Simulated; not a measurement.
Consider the redistribution: `C[O][In]([SH])[O]C` + `C[S][GeH]([NH2])[F]` → `C[O][In]([NH2])[SH]` + `C[O][GeH]([F])[S]C`.

Program: an electronic-structure code. Geometries: PBE0-D4/def2-TZVP. ΔE: electronic, gas phase. CCSD(T)/CBS is the MP2 limit (def2-TZVPP, def2-QZVPP) plus CCSD(T) − MP2 in def2-TZVPP, frozen cores. Functionals use def2-TZVPP. B3LYP here is the variant with VWN-RPA as its local correlation; programs differ in this. def2 core potentials past Kr. For Ge, In outer-core shells are correlated without core-valence functions, which leaves a few kJ/mol of doubt a bond. Scalar relativity is left out up to krypton. Each species was taken in one conformer, which may not be the lowest.

`C[O][In]([SH])[O]C`:

```xyz
13

C     2.788    0.033    0.091
O     1.925   -0.119    1.194
In   -0.027   -0.167    0.959
S    -1.537   -0.539    2.736
O    -0.622    0.165   -0.902
C    -1.979    0.197   -1.254
H     2.956   -0.919   -0.428
H     3.755    0.389    0.461
H     2.424    0.756   -0.649
H    -2.600   -0.426    1.920
H    -2.055    0.443   -2.319
H    -2.548    0.957   -0.702
H    -2.480   -0.770   -1.106
```

`C[S][GeH]([NH2])[F]`:

Z-matrix (Å, degrees):
```
C
S 1 1.818
H 1 1.089 2 110.4
H 1 1.089 2 106.6 3 118.8
H 1 1.089 2 110.6 3 -122.1
Ge 2 2.187 1 99.7 3 78.7
F 6 1.742 2 111.5 1 -64.5
N 6 1.822 2 109.4 1 46.5
H 6 1.537 2 109.0 1 178.7
H 8 1.011 6 114.1 2 -160.0
H 8 1.010 6 115.5 2 71.0
```

`C[O][In]([NH2])[SH]`:

Cartesian coordinates in Å:
```
C 0.056 -1.452 1.397
O -0.674 -0.911 0.331
In -0.032 0.665 -0.689
N -1.140 1.176 -2.283
S 2.048 1.613 -0.037
H -0.499 -2.305 1.803
H 0.204 -0.738 2.221
H 1.046 -1.822 1.094
H -2.110 0.897 -2.231
H -1.089 2.141 -2.575
H 2.191 0.735 0.971
```

`C[O][GeH]([F])[S]C`:

Cartesian coordinates in Å:
```
C -1.752 1.740 -0.572
O -0.348 1.919 -0.608
Ge 0.738 0.558 -0.416
F 0.436 -0.586 -1.697
S 0.293 -0.503 1.454
C 1.101 -2.088 1.078
H -2.074 1.190 0.319
H -2.207 2.732 -0.553
H -2.106 1.207 -1.460
H 2.163 1.072 -0.626
H 2.184 -1.979 1.021
H 0.858 -2.753 1.906
H 0.714 -2.510 0.152
```

```tsv
level	ΔE (eV)
r2SCAN-D4	-0.15
B3LYP-D4	-0.16
PBE	-0.13
r2SCAN	-0.15
B3LYP	-0.15
CCSD(T)/def2-TZVPP	-0.17
SCS-MP2/def2-QZVPP	-0.17
MP2/CBS(def2)	-0.17
```

What does CCSD(T)/CBS give? (Best estimate.)

Computed: -0.16 eV. The listed levels differ from it by 0.01, 0.00, 0.03, 0.01, 0.01, -0.01, -0.01, -0.01 eV.

Largest T1 diagnostic among the species: 0.016.

CCSD(T)/CBS has its own doubt, a few kJ/mol and more with outer-core shells, so smaller differences from it don't rank the levels.

Wall-clock times of runs on species here (11 to 13 atoms): PBE0-D4/def2-TZVPP single point (4 runs), 2.5 to 8.5 s each on 2 to 4 threads, plus one NVIDIA H100 GPU for 2 of the runs; MP2/def2-QZVPP single point (4 runs), 3.6 to 42 s each on 2 to 4 threads, plus one NVIDIA H100 GPU for 3 of the runs; CCSD(T)/def2-TZVPP single point (4 runs), 3.5 s to 6.9 min each on 2 to 4 threads, plus one NVIDIA H100 GPU for 3 of the runs; PBE0-D4/def2-TZVP vibrational analysis (2 runs), 2.4 to 6.7 min each on 2 to 4 threads, plus one NVIDIA H100 GPU for one of the runs. The processor was AMD EPYC 7R13 (where recorded). Some hosts and some GPUs were shared, and the program was a development build.
